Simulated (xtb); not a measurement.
xtb input (GFN2-xTB):

```bash
xtb mol.xyz --gfn 2 --ohess tight --chrg 0 --uhf 1
```
mol.xyz:
```
10

Si     2.21978656    -0.09953190     0.31464953
C      0.42479343    -0.17136504     0.15433157
N     -0.36129229    -1.21351159     0.57623071
C     -1.69629268    -1.02708715     0.35558458
C     -2.01478389     0.19379398    -0.28759206
S     -0.61526172     1.07131513    -0.56555728
H      2.84035482    -1.45408694     0.24788869
H      2.77936763     0.91215563    -0.57707587
H     -2.36117514    -1.77553833     0.61132250
H     -2.95339932     0.58020168    -0.52131306
```

Output:

```
           -------------------------------------------------
          |                Calculation Setup                |
           -------------------------------------------------

           -------------------------------------------------
          |                 G F N 2 - x T B                 |
           -------------------------------------------------

        Reference                      10.1021/acs.jctc.8b01176
      * Hamiltonian:
        H0-scaling (s, p, d)           1.850000    2.230000    2.230000
        zeta-weighting                 0.500000
      * Dispersion:
        s8                             2.700000
        a1                             0.520000
        a2                             5.000000
        s9                             5.000000
      * Repulsion:
        kExp                           1.500000    1.000000
        rExp                           1.000000
      * Coulomb:
        alpha                          2.000000
        third order                    shell-resolved
        anisotropic                    true
        a3                             3.000000
        a5                             4.000000
        cn-shift                       1.200000
        cn-exp                         4.000000
        max-rad                        5.000000

          ...................................................
          :                      SETUP                      :
          :.................................................:
          :  # basis functions                  40          :
          :  # atomic orbitals                  38          :
          :  # shells                           18          :
          :  # electrons                        31          :
          :  max. iterations                   250          :
          :  Hamiltonian                  GFN2-xTB          :
          :  restarted?                      false          :
          :  GBSA solvation                  false          :
          :  PC potential                    false          :
          :  electronic temp.          300.0000000     K    :
          :  accuracy                    1.0000000          :
          :  -> integral cutoff          0.2500000E+02      :
          :  -> integral neglect         0.1000000E-07      :
          :  -> SCF convergence          0.1000000E-05 Eh   :
          :  -> wf. convergence          0.1000000E-03 e    :
          :  Broyden damping             0.4000000          :
          :  net charge                          0          :
          :  unpaired electrons                  1          :
          ...................................................

 iter      E             dE          RMSdq      gap      omega  full diag
   1    -16.4350487 -0.164350E+02  0.497E+00    1.30       0.0  T
   2    -16.4563950 -0.213464E-01  0.252E+00    1.65       1.0  T
   3    -16.4467969  0.959811E-02  0.244E+00    1.25       1.0  T
   4    -16.4651418 -0.183449E-01  0.704E-01    1.44       1.0  T
   5    -16.4647497  0.392065E-03  0.488E-01    1.42       1.0  T
   6    -16.4653101 -0.560413E-03  0.215E-01    1.45       1.0  T
[...]
     5   6 C        6  16 S                                       1.7231777
     1  14 Si       7   1 H                                       1.4442517
     1  14 Si       8   1 H                                       1.4479308
     4   6 C        9   1 H                                       1.0760305
     5   6 C       10   1 H                                       1.0704585 (min)

 * 6 distinct bonds (by element types)

   Z      Z             #   av. dist./Å        max./Å        min./Å
   1 H    6 C           2     1.0732445     1.0760305     1.0704585
   6 C    6 C           1     1.3634774     1.3634774     1.3634774
   6 C    7 N           2     1.3232706     1.3391154     1.3074257
   1 H   14 Si          2     1.4460912     1.4479308     1.4442517
   6 C   14 Si          1     1.8158494     1.8158494     1.8158494
   6 C   16 S           1     1.7231777     1.7231777     1.7231777

           -------------------------------------------------
          |               Frequency Printout                |
           -------------------------------------------------
 projected vibrational frequencies (cm⁻¹)
eigval :       -0.00    -0.00    -0.00     0.00     0.00     0.00
eigval :      139.85   155.65   188.29   202.58   425.34   426.97
eigval :      462.52   558.90   584.73   705.05   708.50   743.11
eigval :      831.16   861.09   996.36  1056.64  1164.89  1314.95
eigval :     1381.58  1450.51  2407.14  2444.17  3118.30  3172.60
 reduced masses (amu)
   1: 19.96   2: 22.20   3: 20.73   4: 26.80   5: 19.63   6: 16.78   7: 13.91   8: 17.91
   9:  4.35  10:  2.02  11: 18.96  12: 13.18  13: 12.51  14: 11.84  15: 19.45  16:  2.86
  17:  3.16  18: 16.41  19:  3.39  20: 12.41  21: 11.31  22:  4.53  23:  5.49  24: 11.15
  25: 12.63  26: 11.62  27:  1.63  28:  2.15  29:  1.83  30:  1.88
 IR intensities (km·mol⁻¹)
   1:  0.33   2:  0.02   3:  0.12   4:  0.20   5:  0.19   6:  0.18   7:  1.43   8:  3.20
   9:  3.12  10:  0.15  11: 27.18  12:  0.04  13: 37.91  14: 10.96  15:  8.42  16:  4.85
  17:141.78  18: 34.66  19:  2.37  20: 14.32  21: 49.40  22:  6.82  23:  6.34  24: 30.34
  25: 95.99  26: 27.32  27: 91.00  28:289.46  29: 23.94  30:  6.92
 Raman intensities (Ä⁴*amu⁻¹)
   1:  0.00   2:  0.00   3:  0.00   4:  0.00   5:  0.00   6:  0.00   7:  0.00   8:  0.00
   9:  0.00  10:  0.00  11:  0.00  12:  0.00  13:  0.00  14:  0.00  15:  0.00  16:  0.00
  17:  0.00  18:  0.00  19:  0.00  20:  0.00  21:  0.00  22:  0.00  23:  0.00  24:  0.00
  25:  0.00  26:  0.00  27:  0.00  28:  0.00  29:  0.00  30:  0.00
 output can be read by thermo (or use thermo option).
 writing <g98.out> molden fake output.
 recommended (thermochemical) frequency scaling factor: 1.0
           -------------------------------------------------
          |             Thermodynamic Functions             |
           -------------------------------------------------

cs  symmetry found (for desy threshold:  0.10E+00) used in thermo

          ...................................................
          :                      SETUP                      :
          :.................................................:
Note: The following floating-point exceptions are signalling: IEEE_UNDERFLOW_FLAG IEEE_DENORMAL
normal termination of xtb
          :  # frequencies                          24      :
          :  # imaginary freq.                       0      :
          :  linear?                             false      :
          :  only rotor calc.                    false      :
          :  symmetry                               cs      :
          :  rotational number                       1      :
          :  scaling factor                  1.0000000      :
          :  rotor cutoff                   50.0000000 cm⁻¹ :
          :  imag. cutoff                  -20.0000000 cm⁻¹ :
          :.................................................:

    mode    ω/cm⁻¹     T·S(HO)/kcal·mol⁻¹    T·S(FR)/kcal·mol⁻¹   T·S(vib)
   ------------------------------------------------------------------------
       1    139.85    -0.83658 ( 98.39%)    -0.75170 (  1.61%)    -0.83521
       2    155.65    -0.77578 ( 98.95%)    -0.72001 (  1.05%)    -0.77519
       3    188.29    -0.66923 ( 99.51%)    -0.66364 (  0.49%)    -0.66920
       4    202.58    -0.62895 ( 99.63%)    -0.64197 (  0.37%)    -0.62900
   ------------------------------------------------------------------------

   temp. (K)  partition function   enthalpy   heat capacity  entropy
                                   cal/mol     cal/K/mol   cal/K/mol   J/K/mol
 298.15  VIB   20.2                 2614.269     18.629     14.739
         ROT  0.234E+06              888.752      2.981     27.545
         INT  0.473E+07             3503.021     21.610     42.284
         TR   0.118E+28             1481.254      4.968     40.096
         TOT                        4984.2752    26.5785    82.3806   344.6805

       T/K    H(0)-H(T)+PV         H(T)/Eh          T*S/Eh         G(T)/Eh
   ------------------------------------------------------------------------
    298.15    0.794295E-02    0.660383E-01    0.391417E-01    0.268966E-01
   ------------------------------------------------------------------------

         :::::::::::::::::::::::::::::::::::::::::::::::::::::
         ::                  THERMODYNAMIC                  ::
         :::::::::::::::::::::::::::::::::::::::::::::::::::::
         :: total free energy         -16.263549621700 Eh   ::
         ::.................................................::
         :: total energy              -16.290446189211 Eh   ::
         :: zero point energy           0.058095304061 Eh   ::
         :: G(RRHO) w/o ZPVE           -0.031198736550 Eh   ::
         :: G(RRHO) contrib.            0.026896567511 Eh   ::
         :::::::::::::::::::::::::::::::::::::::::::::::::::::

optimized geometry written to: xtbopt.xyz

           -------------------------------------------------
          | TOTAL ENERGY              -16.290446189211 Eh   |
          | TOTAL ENTHALPY            -16.224407936957 Eh   |
          | TOTAL FREE ENERGY         -16.263549621700 Eh   |
          | GRADIENT NORM               0.000193921153 Eh/α |
          | HOMO-LUMO GAP               1.547941426894 eV   |
           -------------------------------------------------

------------------------------------------------------------------------
------------------------------------------------------------------------
 total:
 SCF:
 ANC optimizer:
 analytical hessian:
```
